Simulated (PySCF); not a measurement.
PySCF input for Al(Me)2(OH)(OH2) (C2H9AlO2), SMILES O.[CH3][Al]([CH3])[OH] (of its parts, which are bonded in the computed structure), neutral, multiplicity 1, PBE-D3(BJ)/def2-SVP. Geometry: PBE-D3(BJ)/def2-SVP. The structure was generated by enumeration; whether it is a known compound was not checked. Other conformers were not sampled.

```python
import numpy as np
from pyscf import gto, scf, dft, df
from pyscf.hessian import thermo

mol = gto.M(
    atom='''
    Al    0.21664825   -0.09017207   -0.12102323
    C     1.23566793    1.56082217   -0.47078202
    H     1.97509009    1.40258636   -1.28571512
    H     1.81687183    1.90517988    0.41195517
    H     0.58733218    2.40238229   -0.79733973
    C     1.03412135   -1.74242188    0.57124992
    H     1.71569134   -1.53407035    1.42363731
    H     1.64558258   -2.25531565   -0.20261254
    H     0.27750319   -2.47411321    0.92560216
    O    -1.26095942   -0.26988211   -1.13845456
    H    -1.50428491   -1.09844806   -1.57993488
    O    -1.22439848    0.53269185    1.18893545
    H    -1.81569208    0.30561659    0.39379530
    H    -1.25039389    1.50553950    1.27725998
    ''',
    basis='def2-SVP',
    charge=0,
    spin=0,
    max_memory=1600,
    verbose=3,
)
mf = dft.RKS(mol, xc='pbe').density_fit(auxbasis='def2-universal-jkfit')
mf.disp = 'd3bj'
mf.grids.level = 3
mf.conv_tol = 1e-11
mf.max_cycle = 100
mf.kernel()

# [left out here: the lines that compute and print the analytic Hessian (its translational invariance restored by hand, since the grid's response is missing), thermochemistry and intensities]
```

It prints:

```
converged SCF energy = -473.935462217111

WARN: DFTD3 does not support analytical Hessian, using finite difference


WARN: Mole.unit (angstrom) is changed to Bohr

Mode                                 0                   1                   2
Irrep
Freq [cm^-1]                       77.2587            104.4128            133.3889
Reduced mass [au]                   1.0297              1.0547              3.1229
Force const [Dyne/A]                0.0036              0.0068              0.0327
Char temp [K]                     111.1581            150.2268            191.9170
Normal mode                   x     y     z       x     y     z       x     y     z
       0  Al                -0.01 -0.00 -0.01    0.00  0.01  0.00   -0.03 -0.02  0.01
       1   C                 0.01 -0.02 -0.02    0.01 -0.00 -0.01    0.01 -0.02  0.09
       2   H                -0.06 -0.01 -0.08   -0.39  0.12 -0.40   -0.03  0.03  0.04
       3   H                 0.08 -0.06 -0.05    0.45 -0.29 -0.19    0.06 -0.16  0.11
       4   H                 0.01  0.01  0.05   -0.04  0.16  0.49    0.04  0.05  0.22
       5   C                 0.01  0.01  0.01   -0.01  0.01  0.03    0.08 -0.01 -0.08
       6   H                -0.42 -0.01  0.36    0.04  0.03 -0.01    0.12 -0.02 -0.11
       7   H                 0.47  0.30  0.18   -0.07 -0.05  0.03    0.07  0.09 -0.16
       8   H                 0.01 -0.23 -0.48   -0.02  0.06  0.11    0.16 -0.10 -0.09
       9   O                -0.01  0.01  0.01    0.02  0.01 -0.01   -0.03 -0.07  0.03
      10   H                -0.03  0.01  0.01    0.03  0.02 -0.05   -0.00 -0.07  0.02
      11   O                 0.01  0.00  0.01   -0.02 -0.03 -0.01   -0.02  0.13 -0.05
      12   H                -0.00  0.01  0.02   -0.00 -0.03 -0.02   -0.03  0.08 -0.02
      13   H                 0.02  0.00  0.02   -0.04 -0.03  0.01    0.05  0.14 -0.17
Mode                                 3                   4                   5
Irrep
[...]
      11   O                 0.02 -0.01 -0.04   -0.01 -0.01 -0.06    0.00 -0.00 -0.00
      12   H                -0.13 -0.09  0.13   -0.68 -0.01  0.58    0.00  0.00 -0.00
      13   H                -0.14 -0.01 -0.05    0.10 -0.02  0.01    0.00 -0.00 -0.00
Mode                                21                  22                  23
Irrep
Freq [cm^-1]                     1170.5934           1376.4885           1381.2987
Reduced mass [au]                   1.2544              1.0553              1.0521
Force const [Dyne/A]                1.0128              1.1781              1.1827
Char temp [K]                    1684.2232           1980.4605           1987.3812
Normal mode                   x     y     z       x     y     z       x     y     z
       0  Al                 0.01  0.01 -0.00    0.00  0.00  0.00   -0.00 -0.00 -0.00
       1   C                -0.07 -0.11  0.02    0.02 -0.02 -0.04    0.03 -0.02  0.00
       2   H                 0.14  0.49  0.07    0.01 -0.26  0.02   -0.20 -0.02 -0.20
       3   H                 0.17  0.38 -0.30   -0.25  0.33  0.01   -0.26  0.13  0.13
       4   H                 0.42  0.27 -0.04    0.02  0.18  0.45    0.13  0.09  0.03
       5   C                 0.00 -0.01  0.00    0.00  0.02  0.04   -0.05 -0.03 -0.00
       6   H                -0.00  0.03 -0.00    0.17  0.24 -0.16    0.37 -0.16 -0.29
       7   H                -0.00  0.02 -0.02   -0.16 -0.27  0.09    0.50  0.27  0.23
       8   H                -0.02  0.01 -0.00   -0.02 -0.20 -0.46   -0.23  0.23  0.09
       9   O                -0.00 -0.00 -0.00   -0.00  0.00 -0.00   -0.00  0.00 -0.00
      10   H                -0.01  0.00 -0.00    0.00 -0.00  0.00    0.00 -0.00  0.00
      11   O                -0.00 -0.00  0.00    0.00 -0.00 -0.00    0.00 -0.00  0.00
      12   H                -0.01 -0.00  0.00   -0.00  0.01  0.00   -0.00  0.02 -0.00
      13   H                -0.00 -0.00  0.01   -0.00 -0.00 -0.00   -0.02  0.00 -0.01
Mode                                24                  25                  26
Irrep
Freq [cm^-1]                     1385.6097           1389.3325           1542.8749
Reduced mass [au]                   1.0506              1.0488              1.0699
Force const [Dyne/A]                1.1884              1.1928              1.5005
Char temp [K]                    1993.5838           1998.9402           2219.8535
Normal mode                   x     y     z       x     y     z       x     y     z
       0  Al                -0.00  0.00  0.00    0.00  0.00  0.00    0.00  0.00  0.00
       1   C                -0.03  0.02  0.02    0.03 -0.01  0.04   -0.00  0.00 -0.00
       2   H                 0.13  0.19  0.12   -0.42  0.23 -0.42    0.02  0.01  0.01
       3   H                 0.34 -0.31 -0.09   -0.28 -0.08  0.25    0.02 -0.01 -0.01
       4   H                -0.11 -0.18 -0.31    0.26  0.01 -0.41   -0.01 -0.01 -0.00
       5   C                -0.02  0.00  0.04    0.01  0.01  0.01    0.00 -0.00 -0.00
       6   H                 0.35  0.16 -0.31   -0.07  0.14  0.04   -0.01  0.01  0.00
       7   H                 0.10 -0.14  0.21   -0.21 -0.18 -0.04   -0.01 -0.01 -0.00
       8   H                -0.15 -0.08 -0.42    0.07 -0.14 -0.18    0.01 -0.01  0.00
       9   O                 0.00 -0.00 -0.00   -0.00  0.00  0.00   -0.01 -0.01  0.00
      10   H                -0.00 -0.00  0.00    0.00  0.00 -0.00    0.02 -0.00 -0.00
      11   O                -0.00  0.00  0.00    0.00 -0.00 -0.00    0.03 -0.05  0.02
      12   H                 0.00 -0.01 -0.00   -0.02  0.02  0.01   -0.13  0.75 -0.05
      13   H                 0.00  0.00  0.00   -0.01 -0.00  0.00   -0.42  0.01 -0.42
Mode                                27                  28                  29
Irrep
Freq [cm^-1]                     2953.1656           2957.2558           3043.2102
Reduced mass [au]                   1.0371              1.0367              1.0982
Force const [Dyne/A]                5.3289              5.3418              5.9926
Char temp [K]                    4248.9478           4254.8326           4378.5020
Normal mode                   x     y     z       x     y     z       x     y     z
       0  Al                -0.00 -0.00  0.00   -0.00  0.00 -0.00   -0.00  0.00  0.00
       1   C                 0.03  0.04 -0.01    0.01  0.01 -0.00   -0.04  0.04  0.07
       2   H                -0.35  0.10  0.40   -0.07  0.02  0.08    0.52 -0.11 -0.57
       3   H                -0.29 -0.16 -0.46   -0.06 -0.03 -0.09   -0.24 -0.13 -0.34
       4   H                 0.35 -0.42  0.16    0.07 -0.08  0.03    0.17 -0.22  0.10
       5   C                -0.00  0.01 -0.00    0.02 -0.04  0.01    0.00 -0.00 -0.01
       6   H                 0.07  0.02  0.08   -0.33 -0.12 -0.42    0.03  0.01  0.04
       7   H                 0.06 -0.05 -0.08   -0.31  0.25  0.42   -0.03  0.03  0.04
       8   H                -0.08 -0.07  0.03    0.38  0.34 -0.17   -0.01 -0.01  0.00
       9   O                 0.00  0.00  0.00    0.00 -0.00  0.00    0.00 -0.00 -0.00
      10   H                 0.00 -0.00 -0.00    0.00  0.00  0.00    0.00 -0.00 -0.00
      11   O                 0.00  0.00  0.00    0.00  0.00  0.00    0.00  0.00  0.00
      12   H                -0.00 -0.00 -0.00   -0.00 -0.00 -0.00   -0.06 -0.02 -0.06
      13   H                 0.00 -0.00 -0.00    0.00 -0.00  0.00    0.00  0.01  0.00
Mode                                30                  31                  32
Irrep
Freq [cm^-1]                     3046.4945           3047.2095           3054.7214
Reduced mass [au]                   1.0989              1.1004              1.0998
Force const [Dyne/A]                6.0090              6.0202              6.0468
Char temp [K]                    4383.2273           4384.2561           4395.0640
Normal mode                   x     y     z       x     y     z       x     y     z
       0  Al                 0.00 -0.00 -0.00   -0.00  0.00 -0.00    0.00 -0.00 -0.00
       1   C                 0.02 -0.01  0.01   -0.06  0.03 -0.05    0.00 -0.00  0.00
       2   H                -0.05  0.01  0.06    0.03 -0.00 -0.06   -0.00  0.00  0.01
       3   H                -0.06 -0.04 -0.10    0.31  0.20  0.49   -0.00 -0.00 -0.01
       4   H                -0.12  0.15 -0.06    0.39 -0.52  0.19   -0.01  0.01 -0.00
       5   C                 0.02 -0.02 -0.08    0.01 -0.01 -0.02    0.08  0.04  0.00
       6   H                 0.34  0.10  0.40    0.08  0.02  0.10   -0.32 -0.10 -0.42
       7   H                -0.39  0.33  0.49   -0.10  0.09  0.13   -0.09  0.10  0.13
       8   H                -0.15 -0.15  0.05   -0.05 -0.05  0.02   -0.51 -0.49  0.24
       9   O                -0.00 -0.00  0.00   -0.00 -0.00  0.00    0.00  0.00  0.00
      10   H                 0.00  0.00  0.00   -0.00  0.00  0.00    0.00 -0.00 -0.00
      11   O                -0.00 -0.00 -0.00   -0.00 -0.00 -0.00    0.00  0.00  0.01
      12   H                 0.05  0.02  0.06    0.03  0.01  0.03   -0.09 -0.03 -0.10
      13   H                -0.00 -0.01 -0.00   -0.00 -0.00 -0.00    0.00  0.01  0.00
Mode                                33                  34                  35
Irrep
Freq [cm^-1]                     3059.1642           3715.8291           3808.3195
Reduced mass [au]                   1.0649              1.0663              1.0673
Force const [Dyne/A]                5.8715              8.6746              9.1206
Char temp [K]                    4401.4562           5346.2508           5479.3238
Normal mode                   x     y     z       x     y     z       x     y     z
       0  Al                 0.00 -0.00 -0.00   -0.00  0.00 -0.00   -0.00  0.00 -0.00
       1   C                 0.00 -0.00 -0.01    0.00 -0.00 -0.00   -0.00 -0.00  0.00
       2   H                -0.05  0.01  0.05    0.00  0.00 -0.00    0.00  0.00 -0.00
       3   H                 0.04  0.02  0.05    0.00  0.00  0.00   -0.00 -0.00 -0.00
       4   H                -0.01  0.01 -0.01   -0.00  0.00 -0.00   -0.00 -0.00 -0.00
       5   C                -0.01 -0.01 -0.01    0.00 -0.00  0.00   -0.00 -0.00 -0.00
       6   H                 0.08  0.02  0.10   -0.00  0.00  0.00   -0.00  0.00 -0.00
       7   H                -0.02  0.02  0.02    0.00 -0.00 -0.00   -0.00  0.00  0.00
       8   H                 0.06  0.06 -0.03    0.00  0.00 -0.00    0.00 -0.00 -0.00
       9   O                 0.00  0.00  0.00    0.00 -0.00 -0.00    0.02  0.05  0.03
      10   H                 0.00 -0.01 -0.01    0.00 -0.00 -0.00   -0.25 -0.82 -0.45
      11   O                 0.03  0.01  0.05    0.00  0.06  0.01   -0.00 -0.00 -0.00
      12   H                -0.64 -0.19 -0.67   -0.04  0.01 -0.04    0.01  0.01  0.01
      13   H                 0.00  0.07  0.02    0.02 -0.96 -0.11   -0.00 -0.00 -0.00
temperature 298.1500 [K]
pressure 101325.00 [Pa]
Rotational constants [GHz] 3.22790 3.07340 2.47091
Symmetry number 1
Zero-point energy (ZPE) 0.10699 [Eh]   280902.534 [J/mol]
                           tot       elec      trans        rot        vib
Entropy [J/mol/K]       389.148      0.000    165.150    112.862    111.135
Cv [J/mol/K]            141.702      0.000     12.472     12.472    116.758
Cp [J/mol/K]            150.016      0.000     20.786     12.472    116.758
Internal energy [J/mol]                      3718.434   3718.434 299171.171
Internal energy [Eh]   -473.81868  -473.93546
Enthalpy [J/mol]                             6197.391   3718.434 299171.171
Enthalpy [Eh]          -473.81774
Gibbs free energy [J/mol]                  -43042.121 -29931.477 266036.164
Gibbs free energy [Eh] -473.86193
mode   freq/cm-1   IR/(km/mol)
   1       77.26         0.074
   2      104.41         0.162
   3      133.39         2.217
   4      148.53         3.981
   5      169.84         1.916
   6      197.73         4.189
   7      256.20        92.262
   8      301.34        28.256
   9      361.59        37.517
  10      435.16        83.307
  11      526.33        24.441
  12      532.94        37.928
  13      572.57        30.135
  14      597.01        25.038
  15      654.04         9.501
  16      659.30       132.470
  17      680.28        86.258
  18      722.49       172.954
  19      747.33       219.794
  20      986.18       275.588
  21     1167.75        26.216
  22     1170.59        30.184
  23     1376.49         0.220
  24     1381.30         0.043
  25     1385.61         1.758
  26     1389.33         1.363
  27     1542.87        54.156
  28     2953.17         9.439
  29     2957.26         4.820
  30     3043.21         4.413
  31     3046.49         5.871
  32     3047.21        13.516
  33     3054.72        12.099
  34     3059.16       397.099
  35     3715.83        74.629
  36     3808.32        47.255
max |gradient| / (hartree/bohr): 0.00012038561748856447
APT charges: [ 1.463e+00 -4.283e-01  1.210e-02 -1.000e-03 -1.400e-02 -4.291e-01
  4.400e-03  5.500e-03 -7.600e-03 -8.787e-01  2.579e-01 -6.857e-01
  4.188e-01  2.827e-01]
```

The run converged.
